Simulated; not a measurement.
Xe IV, configuration [Kr] 4d10 5s2 5p3 (the NIST ground configuration).

Calculated with a radial shooting solver on a logarithmic mesh with Libxc functionals: scalar-relativistic Kohn-Sham, PBEsol, spin-polarised, spherical densities, finite nucleus; open shells are filled with parallel spins first (spin-orbit coupling, left out, can overturn this in heavy ions); Fermi nuclear charge, rms radius 4.7859 fm.

Energy parts (hartree):
part                        energy
total                  -7441.64141
kinetic                 7824.73660
electron-nucleus      -17952.10325
Hartree                 2868.23912
exchange-correlation    -182.51389

Orbitals (lengths in bohr, moments of r in powers of bohr; r(90%) holds 90 % of the orbital's charge):
| orbital | occ. | eigenvalue (hartree) | r(90%) |
|---|---|---|---|
| 1s up | 1 | -1263.735 | 0.0480 |
| 1s down | 1 | -1263.730 | 0.0480 |
| 2s up | 1 | -197.7445 | 0.177 |
| 2s down | 1 | -197.7418 | 0.177 |
| 2p up | 3 | -177.6022 | 0.163 |
| 2p down | 3 | -177.5977 | 0.163 |
| 3s up | 1 | -41.42891 | 0.450 |
| 3s down | 1 | -41.42415 | 0.450 |
| 3p up | 3 | -34.92279 | 0.457 |
| 3p down | 3 | -34.91742 | 0.457 |
| 3d up | 5 | -25.26456 | 0.441 |
| 3d down | 5 | -25.25946 | 0.441 |
| 4s up | 1 | -8.48381 | 1.03 |
| 4s down | 1 | -8.47316 | 1.03 |
| 4p up | 3 | -6.42128 | 1.12 |
| 4p down | 3 | -6.40988 | 1.11 |
| 4d up | 5 | -3.41430 | 1.33 |
| 4d down | 5 | -3.39652 | 1.32 |
| 5s up | 1 | -1.88853 | 2.50 |
| 5s down | 1 | -1.78657 | 2.50 |
| 5p up | 3 | -1.40026 | 2.87 |
| 5p down | 0 | -1.29282 | 2.91 |

The highest occupied level is 5p up at -38.103 eV. The spin density at the nucleus is -3.890 e/bohr^3 (1s -0.658, 2s 0.161, 3s 0.075, 4s 0.284, 5s -3.752).

Run time: the calculation behind this took 0.24 s (wall time) on one thread (processor not recorded).
